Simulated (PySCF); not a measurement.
Ca, charge +2, singlet (a state made from the parent by changing its charge); SVWN5/6-31G* (PySCF).

The PySCF input:
```python
from pyscf import gto, scf, dft

mol = gto.Mole()
mol.atom = '''
    Ca    0.00000000    0.00000000    0.00000000
'''
mol.basis = '6-31g*'
mol.charge = 2
mol.verbose = 4
mol.build()

mf = dft.RKS(mol)
mf.xc = 'lda,vwn'
mf.kernel()
```

Predict the main parts of the log of this PySCF run.


```
PySCF version 2.14.0

[INPUT] verbose = 4
[INPUT] num. atoms = 1
[INPUT] num. electrons = 18
[INPUT] charge = 2
[INPUT] spin (= nelec alpha-beta = 2S) = 0
[INPUT] symmetry False subgroup None
[INPUT] Mole.unit = angstrom
[INPUT] Symbol           X                Y                Z      unit          X                Y                Z       unit  Magmom
[INPUT]  1 Ca     0.000000000000   0.000000000000   0.000000000000 AA    0.000000000000   0.000000000000   0.000000000000 Bohr   0.0

nuclear repulsion = 0
number of shells = 10
number of NR pGTOs = 75
number of NR cGTOs = 22
basis = 6-31g*
ecp = {}

******** <class 'pyscf.dft.rks.RKS'> ********
method = RKS
initial guess = minao
damping factor = 0
level_shift factor = 0
DIIS = <class 'pyscf.scf.diis.CDIIS'>
diis_start_cycle = 1
diis_space = 8
diis_damp = 0
SCF conv_tol = 1e-09
SCF conv_tol_grad = None
SCF max_cycles = 50
direct_scf = True
direct_scf_tol = 1e-13
XC library pyscf.dft.libxc version 7.1.2
    S. Lehtola, C. Steigemann, M. J. T. Oliveira, and M. A. L. Marques,  SoftwareX 7, 1–5 (2018)
XC functionals = lda,vwn
    P. A. M. Dirac,  Math. Proc. Cambridge Philos. Soc. 26, 376 (1930)
    F. Bloch,  Z. Phys. 57, 545 (1929)
    S. H. Vosko, L. Wilk, and M. Nusair,  Can. J. Phys. 58, 1200 (1980)
radial grids:
    Treutler-Ahlrichs [JCP 102, 346 (1995); DOI:10.1063/1.469408] (M4) radial grids

becke partition: Becke, JCP 88, 2547 (1988); DOI:10.1063/1.454033
pruning grids: <function nwchem_prune>
grids dens level: 3
symmetrized grids: False
atomic radii adjust function: <function treutler_atomic_radii_adjust>
small_rho_cutoff = 0
Set gradient conv threshold to 3.16228e-05
Initial guess from minao.
tot grids = 20424
init E= -675.633846096694
  HOMO = -1.03733308828812  LUMO = -0.14482331368829  gap/eV = 24.28643
cycle= 1 E= -674.99705077137  delta_E= 0.637  |g|= 0.0996  |ddm|= 1.45
  HOMO = -1.61175502248097  LUMO = -0.519539834461762  gap/eV = 29.72069
cycle= 2 E= -675.000112663745  delta_E= -0.00306  |g|= 0.0181  |ddm|= 0.185
  HOMO = -1.59207179602855  LUMO = -0.511381183173698  gap/eV = 29.40709
cycle= 3 E= -675.000212115924  delta_E= -9.95e-05  |g|= 0.000117  |ddm|= 0.0301
  HOMO = -1.59192443022499  LUMO = -0.51130361698012  gap/eV = 29.40519
cycle= 4 E= -675.000212120258  delta_E= -4.33e-09  |g|= 2.13e-07  |ddm|= 0.000196
  HOMO = -1.59192417846681  LUMO = -0.511303486923124  gap/eV = 29.40519
cycle= 5 E= -675.000212120258  delta_E=    0  |g|= 5.98e-10  |ddm|= 3.3e-07
  HOMO = -1.59192417776884  LUMO = -0.511303487057603  gap/eV = 29.40519
Extra cycle  E= -675.000212120258  delta_E=    0  |g|= 1.08e-10  |ddm|= 1.16e-09
converged SCF energy = -675.000212120258
```
